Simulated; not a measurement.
Pm28+, 33 electrons, occupied as [Ar] 3d10 4p3 5p2 (not the ground configuration). Method: Dirac Kohn-Sham, PBE, spin-unpolarised, spherical densities, finite nucleus; open shells are shared between the two j in proportion to 2j + 1; Fermi nuclear charge, rms radius 4.962 fm; computed with a radial shooting solver on a logarithmic mesh with Libxc functionals.

X-ray form factor f0, the Fourier transform of the density (f0(0) = 33):

| sin(theta)/lambda (1/angstrom) | f0 (electrons) |
|---|---|
| 0.05 | 32.922 |
| 0.1 | 32.691 |
| 0.15 | 32.319 |
| 0.2 | 31.823 |
| 0.25 | 31.224 |
| 0.3 | 30.546 |
| 0.4 | 29.049 |
| 0.5 | 27.493 |
| 0.6 | 25.975 |
| 0.8 | 23.153 |
| 1 | 20.504 |
| 1.25 | 17.350 |
| 1.5 | 14.542 |
| 2 | 10.314 |

Cost: the run behind this took 0.12 s of wall time on one thread (processor not recorded).
